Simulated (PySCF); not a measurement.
Field gradients from PBE0/pcSseg-1 densities (PySCF, non-relativistic) at GFN2-xTB geometries, isolated species, one conformer each; χzz is the principal value of largest magnitude, with Q(14N) = 0.02044 b, Q(17O) = −0.0256 b. Where η is near 1, a small change in the tensor can flip the sign of χzz. GFN2-xTB bond lengths can be off by several hundredths of an ångström, more for odd bonds, and the gradients follow them. With so small a basis the couplings can be 20 % off.

(1) Rank these 14N sites by the size of the quadrupole coupling, smallest first.
A. N8 (nitrogen bridging silicon atoms) in `[CH3:1][Si@@H:2]1[C@H:3]([CH2:4][C:5]#[N:6])[SiH2:7][N:8]1[SiH3:9]`
B. N3 (nitrogen bridging silicon atoms) in `[CH3:1][SiH2:2][N:3]([SiH3:4])[SiH2:5]/[CH:6]=[CH:7]\[C:8]#[N:9]`
C. The aniline-type nitrogen of `CCc1sccc1NC`
D. N4 (nitrogen bridging silicon atoms) in `[N:1]#[C:2][Si:3]1([N:4]([SiH3:5])[SiH3:6])[CH2:7][CH2:8][CH2:9]1`
E. N11 (pyridine-type nitrogen) in `[CH3:1][C:2](=[O:3])[c:4]1[cH:5][n:6]([SiH:7]([CH3:8])[CH3:9])[n:10][n:11]1`
F. N1 (nitrile nitrogen) in `[N:1]#[C:2][CH2:3][Si@@H:4]([SH:5])[N:6]([SiH3:7])[SiH3:8]`

(2) These 17O couplings (χzz in MHz, η) are listed in rising order: (-10.85, 0.61); (-8.906, 0.48); (-5.119, 0.06); (9.657, 0.28); (11.39, 0.93); (11.91, 0.40). Assign them to: the ketone oxygen of `CC(=O)c1cn([SiH](C)C)nn1`; the silanol oxygen of `C=CC[Si@@H](O)[C@H](Cl)C=C`; the alcohol oxygen of `OC[C@@H]1C=C[C@@H](Cl)[C@@H]1[SiH3]`; the aldehyde oxygen of `CC(C)=C(C=O)C[SiH2]Cl`; the phosphoryl oxygen of `O=P1(N([SiH3])[SiH3])CC1`; the ether oxygen of `COC1=C[SiH2][C@H]1CCCl`.

Results:

(1) A (2.341 MHz), D (2.797 MHz), B (3.019 MHz), F (4.547 MHz), E (5.348 MHz), C (5.775 MHz).

(2) -10.85 MHz, η 0.61: the ether oxygen of `COC1=C[SiH2][C@H]1CCCl`; -8.906 MHz, η 0.48: the silanol oxygen of `C=CC[Si@@H](O)[C@H](Cl)C=C`; -5.119 MHz, η 0.06: the phosphoryl oxygen of `O=P1(N([SiH3])[SiH3])CC1`; 9.657 MHz, η 0.28: the aldehyde oxygen of `CC(C)=C(C=O)C[SiH2]Cl`; 11.39 MHz, η 0.93: the alcohol oxygen of `OC[C@@H]1C=C[C@@H](Cl)[C@@H]1[SiH3]`; 11.91 MHz, η 0.40: the ketone oxygen of `CC(=O)c1cn([SiH](C)C)nn1`.

All sites together:

```tsv
nucleus	site	Vzz (au)	η	χzz (MHz)
14N	N11 (pyridine-type nitrogen) in [CH3:1][C:2](=[O:3])[c:4]1[cH:5][n:6]([SiH:7]([CH3:8])[CH3:9])[n:10][n:11]1	-1.113	0.07	-5.348
14N	N8 (nitrogen bridging silicon atoms) in [CH3:1][Si@@H:2]1[C@H:3]([CH2:4][C:5]#[N:6])[SiH2:7][N:8]1[SiH3:9]	-0.487	0.25	-2.341
14N	N4 (nitrogen bridging silicon atoms) in [N:1]#[C:2][Si:3]1([N:4]([SiH3:5])[SiH3:6])[CH2:7][CH2:8][CH2:9]1	-0.582	0.01	-2.797
14N	N3 (nitrogen bridging silicon atoms) in [CH3:1][SiH2:2][N:3]([SiH3:4])[SiH2:5]/[CH:6]=[CH:7]\[C:8]#[N:9]	-0.629	0.06	-3.019
14N	the aniline-type nitrogen of CCc1sccc1NC	-1.202	0.12	-5.775
14N	N1 (nitrile nitrogen) in [N:1]#[C:2][CH2:3][Si@@H:4]([SH:5])[N:6]([SiH3:7])[SiH3:8]	-0.947	0.09	-4.547
17O	the ketone oxygen of CC(=O)c1cn([SiH](C)C)nn1	-1.981	0.40	11.91
17O	the silanol oxygen of C=CC[Si@@H](O)[C@H](Cl)C=C	1.481	0.48	-8.906
17O	the alcohol oxygen of OC[C@@H]1C=C[C@@H](Cl)[C@@H]1[SiH3]	-1.894	0.93	11.39
17O	the aldehyde oxygen of CC(C)=C(C=O)C[SiH2]Cl	-1.605	0.28	9.657
17O	the phosphoryl oxygen of O=P1(N([SiH3])[SiH3])CC1	0.851	0.06	-5.119
17O	the ether oxygen of COC1=C[SiH2][C@H]1CCCl	1.803	0.61	-10.85
```

Run times: 11 timed runs behind this (PBE0/pcSseg-1 NMR shielding; inputs of 17 to 22 atoms) took 53 s to 1.8 min of wall time each (median 74 s), on one thread of various Arm Neoverse and Intel Xeon processors (where recorded). Some hosts were shared with other jobs.
